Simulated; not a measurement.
Starting geometry of a relaxation: [BFCl]+, start shape: linear.

```xyz
3

B      0.0000     0.0000     0.1534
F      0.0000     0.0000     1.5949
Cl     0.0000     0.0000    -1.7483
```
Charge +1, spin multiplicity 1.

**Question.** Where does a relaxation with PBE-D3(BJ)/def2-TZVP, restricted take it?

**Answer.** After 6 energy evaluations the energy has fallen by 44.6 kcal/mol and the intended bonds are there, in a shape that is linear. The end point (C∞v): minimum.

Final distances B1–F2 1.244 Å, B1–Cl3 1.613 Å; angles at B1 180°.

Bonds are judged by distance (1.2 times the sum of covalent radii, 1.32 for bridging hydrogen, 1.5 where pieces are held stiffly; atoms across a flat four-ring of two O, N, S or halogen bridges, and doubly bridged s-block atoms, are not joined).
